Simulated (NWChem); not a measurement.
System: AlH$_{3}$SOF$_{2}$; SMILES of its parts S.[OH][Al]([F])[F]

```xyz
8

Al     0.0132    -0.6503    -0.0377
F     -0.0760    -1.3315     1.4796
F     -1.3780    -0.7483    -0.9575
O      1.5204    -0.5507    -0.8381
H      2.1470    -1.2709    -0.9154
S     -0.0821     1.8136     0.2915
H      0.9456     1.8856    -0.5883
H     -1.0285     1.9455    -0.6663
```
Atoms are numbered in this order, from 1.

Computed with NWChem. Medium grid unless said otherwise, to which SCAN and Minnesota functionals are sensitive. The geometry was optimised at PBE0/def2-SVP. B3LYP is NWChem's, with the RPA form of VWN correlation. Total energies of different functionals are on different scales.

```
level                                 energy (Ha)  highest occupied level (eV)  orbital gap (eV)  dipole (D)
------------------------------------  -----------  ---------------------------  ----------------  ----------
B3LYP/def2-SVP                          -917.1740                        -8.26              7.75        3.71
PBE/def2-SVP                            -916.5501                        -6.75              5.47        3.70
MPW1K/def2-SVP                          -917.0662                       -10.02             10.43        3.76
B97-2/def2-SVP                          -917.0850                        -8.32              7.95        3.71
KT2/def2-SVP                            -926.0630                        -6.89              5.58        3.76
M05-2X/def2-SVP                         -917.1091                       -10.49             11.48        3.74
PBE0/def2-SVP                           -916.6116                        -8.63              8.35        3.74
LDA (Slater exchange, VWN5)/def2-SVP    -912.9008                        -6.95              5.62        3.75
BP86/def2-SVP                           -917.1887                        -6.86              5.52        3.68
Hartree-Fock/def2-SVP                   -914.7406                       -12.86             16.02        3.74
```
